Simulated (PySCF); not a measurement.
C₃H₂F₂O₂, SMILES O1C(OC1(F)F)=C.

Coordinates come from a PBE-D3(BJ)/def2-SVP optimisation. The structure was generated by enumeration, and PubChem lists no compound with its InChIKey, so it may never have been made.

All values below come from PBE-D3(BJ)/def2-SVP (PySCF).

Harmonic, unscaled wavenumbers; measured fundamentals usually lie a few per cent lower.

```tsv
mode	ν (cm⁻¹)	IR (km/mol)	moving atoms (share of kinetic energy)
1	122	0.1	F 33 %, C 31 %, O 26 %, H 10 %
2	321	0.1	H 32 %, C 30 %, O 26 %, F 12 %
3	350	0.0	O 53 %, F 44 %
4	457	6.4	F 69 %, C 18 %, O 10 %
5	518	3.3	C 51 %, F 40 %
6	580	0.2	O 53 %, F 19 %, C 17 %, H 12 %
7	654	0.0	H 95 %
8	660	0.7	C 37 %, O 36 %, F 21 %
9	719	9.3	F 64 %, C 28 %
10	734	65.4	H 70 %, C 29 %
11	866	1.7	O 43 %, H 31 %, C 26 %
12	887	91.6	O 54 %, C 22 %, F 18 %
13	954	21.7	C 70 %, H 20 %, O 9 %
14	1030	7.3	O 95 %
15	1239	333.2	C 77 %, F 21 %
16	1244	872.0	C 75 %, F 11 %, H 9 %
17	1298	188.1	C 69 %, O 25 %
18	1339	72.7	H 77 %, C 21 %
19	1793	208.2	C 95 %
20	3132	14.0	H 95 %
21	3244	3.1	H 89 %, C 11 %
```
